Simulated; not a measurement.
The numbers below are computed, except where a source is named.
Species: Br2+. Configuration: [Ar] 3d9.75 4s2 4p3 4f0.25 (fractional occupations, a model configuration). Level of theory: scalar-relativistic Kohn-Sham, PBEsol, spin-unpolarised, spherical densities, finite nucleus; Fermi nuclear charge, rms radius 4.1629 fm (a radial shooting solver on a logarithmic mesh with Libxc functionals).

Unscreened Slater integrals over Kohn-Sham orbitals (hartree).

integral,value
"F0(4f,4f)",0.13607
"F2(4f,4f)",0.073251
"F4(4f,4f)",0.048265
"F6(4f,4f)",0.035502
"F0(4f,4p)",0.17317
"F2(4f,4p)",0.029231
"G2(4f,4p)",0.010078
"G4(4f,4p)",0.0065414
"F0(4f,4s)",0.17362
"G3(4f,4s)",0.0048495
"F0(4f,3d)",0.17416
"F2(4f,3d)",0.0039963
"F4(4f,3d)",0.00050358
"G1(4f,3d)",0.00032961
"G3(4f,3d)",0.00018418
"G5(4f,3d)",0.00012494
"F0(4p,4p)",0.49872
"F2(4p,4p)",0.26359
"F0(4p,4s)",0.53235
"G1(4p,4s)",0.35722
"F0(4p,3d)",0.64585
"F2(4p,3d)",0.13905
"G1(4p,3d)",0.047258
"G3(4p,3d)",0.043680
"F0(4s,4s)",0.57523
"F0(4s,3d)",0.73137
"G2(4s,3d)",0.064466
"F0(3d,3d)",1.5708
"F2(3d,3d)",0.75233
"F4(3d,3d)",0.47334

Derived for the open shells (J is the average intra-shell exchange parameter used in DFT+U). 3d: Racah B = F2/49 - 5 F4/441 = 0.009987 hartree, C = 35 F4/441 = 0.03757 hartree, C/B = 3.76, F4/F2 = 0.629, J = (F2 + F4)/14 = 0.08755 hartree. 4p: J = F2/5 = 0.05272 hartree. 4f: F4/F2 = 0.659, F6/F2 = 0.485, J = (286 F2 + 195 F4 + 250 F6)/6435 = 0.006097 hartree.

The run behind this needed 0.14 s on one thread (processor not recorded).
